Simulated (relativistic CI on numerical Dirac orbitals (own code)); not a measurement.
One change at a time: Es LXXXVI

Base calculation: Dirac-Coulomb-Breit CI, separate exchange-only KLI orbitals for each configuration, a model potential for QED, unscaled Slater integrals.

CI space (outside the closed core [Ne]): 3s2 3p2, 3s2 3p 3d, 3s 3p3, 3s2 3d2, 3p4, 3s 3p2 3d, 3p2 3d2, 3s 3p 3d2, 3p3 3d, 3s2 3d 4s, 3s2 3d 4p, 3s2 3p 4s, 3s 3p 3d 4s, 3s2 3p 4p, 3p3 4s, 3s 3p 3d 4p. Levels of other configurations are missing.

The lowest level and the first level of each name with at least 55 % of one term (blank where a level has no safe partner in the second run):

| Level | Base (eV) | Shift (eV) |
| --- | --- | --- |
| 3s2 3p2 3P_0 | 0.00 | 0.00 |
| 3s2 3p2 3P_1 | 1510.17 | 0.00 |
| 3s2 3p2 1D_2 | 1522.43 | 0.00 |
| 3s2 3p 3d 3F°_2 | 1827.65 | +0.18 |
| 3s2 3p2 3P_2 | 3045.21 | 0.00 |
| 3s2 3p2 1S_0 | 3074.78 | 0.00 |
| 3s 3p3 3D°_3 | 3310.29 | +0.10 |
| 3s 3p3 3P°_0 | 3320.96 | +0.12 |
| 3s2 3p 3d 3P°_0 | 3412.07 | +0.16 |
| 3s 3p2 3d 5D_0 | 3588.95 | +0.26 |
| 3s2 3p 3d 3F°_4 | 3669.24 | +0.18 |
| 3s2 3p 3d 3D°_3 | 3713.12 | +0.18 |
| 3s2 3p 3d 1P°_1 | 3729.98 | +0.18 |
| 3s 3p2 3d 3G_5 | 3932.31 | +0.26 |

At this charge energies of transitions that change n are usually good to better than 1 %, and those within a shell (Δn = 0) to a few per cent.

Task: One thing was changed in a second run, which moved the levels as shown. Which?
A. one mean potential for all configurations
B. Breit term removed
C. QED terms removed
D. configuration mixing switched off
E. P86 correlation estimate

Result: E. P86 correlation estimate. A correlation estimate moves all levels of a configuration together before mixing; mixed levels move by a weighted share.

LS names give the leading component of a level, which can be under half, so a name can repeat, a term be missing and a line seem to break the LS rules.

Of two timed runs behind this, the shorter took 0.7 s of wall time and the longer 0.71 s, on one thread (processor not recorded).
